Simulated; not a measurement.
Reactions of `OC(F)[SeH]`.

Computed with an electronic-structure code on PBE0-D4/def2-TZVP structures; ΔE is electronic, products minus reactants. CCSD(T)/CBS is the MP2 limit (def2-TZVPP, def2-QZVPP) plus CCSD(T) − MP2 in def2-TZVPP, frozen cores. This one scheme is used for every species. DFT in def2-TZVPP. For Se outer-core shells are correlated without core-valence functions, which leaves a few kJ/mol of doubt a bond. Scalar relativity is left out up to krypton. One conformer a species, not always the lowest.

| reaction | CCSD(T)/CBS(def2) (kJ/mol) |
| --- | --- |
| `OC(F)[SeH]` + H₂ → H₂Se + `OCF` | ? |
| `OC(F)[SeH]` + PH₃ → `P[SeH]` + `OCF` | -60 |
| `OC(F)[SeH]` + H₂S → `FC(S)[SeH]` + H₂O | 2 |
| `OC(F)[SeH]` + H₂Se → `[SeH][SeH]` + `OCF` | -43 |
| `OC(F)[SeH]` + `N[SiH2][AlH2]` → `[AlH2][SeH]` + `N[SiH2]C(O)F` | -167 |

(1) Fill in the missing values. (An estimate is asked.)

Largest T1 diagnostic: 0.013, for PH₃.

Answers

(1) The program gave: `OC(F)[SeH]` + H₂ → H₂Se + `OCF`: -63.6 kJ/mol.

Wall-clock times of runs on species here: PBE0-D4/def2-TZVP vibrational analysis (12 runs), 0.15 s to 5.5 min each. They ran on 2 threads of various AMD EPYC, Arm Neoverse and Intel Xeon processors (where recorded). Some shared hosts; development build.
